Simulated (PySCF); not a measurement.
C2H10BN.
Z-matrix (Å and degrees, PBE0-D3(BJ)/def2-SVP geometry), rows numbered from 1:
```
B 
N   1  1.6310
C   2  1.4667  1  111.83
C   2  1.4669  1  111.91  3  -126.64
H   1  1.2262  2  105.61  3   -57.71
H   1  1.2274  2  105.61  3    62.33
H   1  1.2260  2  105.72  3  -177.61
H   2  1.0215  1  104.63  3   116.64
H   3  1.0964  2  108.89  1    55.34
H   3  1.0980  2  108.32  1   -62.16
H   3  1.1015  2  111.40  1   177.16
H   4  1.1016  2  111.37  1  -177.99
H   4  1.0964  2  108.92  1   -56.22
H   4  1.0980  2  108.31  1    61.38
```

Jobs on this species (14 atoms, 34 electrons) with PySCF (density fitting). Hardware of each: one thread, Arm Neoverse V1 (aarch64), on a shared host. Times come from a shared host and carry two figures at best. Peak memory is the resident size of the whole Python process, interpreter and libraries included.

Question: Rank these jobs by wall time, shortest first.
A. delta-SCF UKS SCAN, pcX-1 on the ionised atom, pcseg-1 elsewhere, spin-free X2C; ΔSCF core ionisation, 3 holes; 116 basis functions
B. PBE0-D3(BJ)/def2-SVP, grid level 1; geometry optimisation from a GFN2-xTB start shaken at random; 106 basis functions
C. delta-SCF UKS HF, pcX-2 on the ionised atom, pcseg-1 elsewhere, spin-free X2C; ΔSCF core ionisation, 3 holes; 137 basis functions

Answer: C (8.8 s), A (18 s), B (35 s).

All jobs:

| level and settings | work | basis functions | SCF cycles | wall time | peak memory |
| --- | --- | --- | --- | --- | --- |
| delta-SCF UKS HF, pcX-2 on the ionised atom, pcseg-1 elsewhere, spin-free X2C | ΔSCF core ionisation, 3 holes | 137 | 41 | 8.8 s | 0.59 GiB |
| delta-SCF UKS PBE, pcX-2 on the ionised atom, pcseg-1 elsewhere, spin-free X2C | ΔSCF core ionisation, 3 holes | 137 | 44 | 14 s | 0.59 GiB |
| delta-SCF UKS SCAN, pcX-1 on the ionised atom, pcseg-1 elsewhere, spin-free X2C | ΔSCF core ionisation, 3 holes | 116 | 47 | 18 s | 0.59 GiB |
| delta-SCF UKS PBE0, pcX-2 on the ionised atom, pcseg-1 elsewhere, spin-free X2C | ΔSCF core ionisation, 3 holes | 137 | 42 | 20 s | 0.59 GiB |
| delta-SCF UKS B3LYP, pcX-2 on the ionised atom, pcseg-1 elsewhere, spin-free X2C | ΔSCF core ionisation, 3 holes | 137 | 43 | 21 s | 0.59 GiB |
| delta-SCF UKS SCAN, def2-TZVP on the ionised atom, pcseg-1 elsewhere, spin-free X2C | ΔSCF core ionisation, 3 holes | 123 | 47 | 21 s | 0.59 GiB |
| delta-SCF UKS SCAN, pcX-2 on the ionised atom, pcseg-1 elsewhere, non-relativistic | ΔSCF core ionisation, 3 holes | 137 | 48 | 22 s | 0.59 GiB |
| delta-SCF UKS SCAN, pcX-2 on the ionised atom, pcseg-1 elsewhere, spin-free X2C | ΔSCF core ionisation, 3 holes | 137 | 48 | 24 s | 0.55 GiB |
| PBE0-D3(BJ)/def2-SVP, grid level 1 | geometry optimisation from a GFN2-xTB start shaken at random | 106 | 51 | 35 s | 0.50 GiB |

Question: What do all jobs in the table cost together?

Answer: About 3.1 min; the longest takes about 19 % of that, and about 4 times as long as the shortest.
